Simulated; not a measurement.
Harmonic frequencies (cm⁻¹) at PBE0-D4/def2-TZVP from the program: 74, 127, 146, 229, 274, 298, 344, 484, 540, 607, 688, 744, 760, 803, 882, 902, 943, 1008, 1106, 1142, 1260, 1274, 1372, 1398, 1448, 1451, 1648, 2192, 2193, 2972, 3054, 3137, 3146, 3528, 3631, 3792.

Each molecule was computed in one conformer, which needn't be the lowest.

(1) Which molecule is it?
A. `COCN[SiH3]`
B. `C[SiH2]C(N)O`
C. `CN(C)[SiH2]O`
D. `C[SiH](N)CO`

Results:

(1) B.

Wall-clock times of runs on species here: PBE0-D4/def2-TZVP vibrational analysis (4 runs), 83 s to 4.1 min each. They ran on 4 threads of various AMD EPYC and Arm Neoverse processors. Shared hosts; development build.
